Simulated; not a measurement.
Isolated molecules relaxed with PBE0-D4/def2-TZVP; ΔE leaves out vibrations. CCSD(T)/CBS adds triple-zeta CCSD(T) − MP2 to the extrapolated MP2 energy (def2 sets, frozen cores). Functionals use def2-TZVPP. HSE06 is defined as in plane-wave codes. For Ge, Se outer-core shells are correlated without core-valence functions, which leaves a few kJ/mol of doubt a bond. Scalar relativity is left out up to krypton. Each species was taken in one conformer, which may not be the lowest.

Reaction (redistribution): `Cl[SiH](Cl)[GeH3]` + `C=C[Se][GeH3]` → `C=C[SiH](Cl)Cl` + `[GeH3][Se][GeH3]`

| level | ΔE (kcal/mol) |
| --- | --- |
| BLYP-D4 | -20.5 |
| HSE06 | -21.8 |

**Question.** What does CCSD(T)/CBS give? (Estimate.)

**Answer.** Computed: -23.4 kcal/mol. The listed levels differ from it by 2.9, 1.6 kcal/mol.

Largest T1 diagnostic among the species: 0.011.

Leaving LDA and LC-ωPBE aside and taking each functional with its dispersion term where it has one, the values, not all of them listed here, spread over 5.3 kcal/mol, from BHLYP-D4 to revPBE-D4. In def2-TZVPP, CCSD(T) changes the Hartree–Fock value by +4.7 kcal/mol (the triples alone add +0.5 kcal/mol) and MP2 changes it by +3.7 kcal/mol.

CCSD(T)/CBS has its own doubt, a few kJ/mol and more with outer-core shells, so smaller differences from it don't rank the levels.

Wall times of runs on species here (8 to 10 atoms): LC-wPBE/def2-TZVPP single point, 0.95 s; CCSD(T)/def2-TZVPP single point (4 runs), 29 s to 4.5 min each. They ran on 4 threads of various AMD EPYC, Arm Neoverse and Intel Xeon processors (where recorded). Some hosts were shared, so the times are rough. The program was a development build.
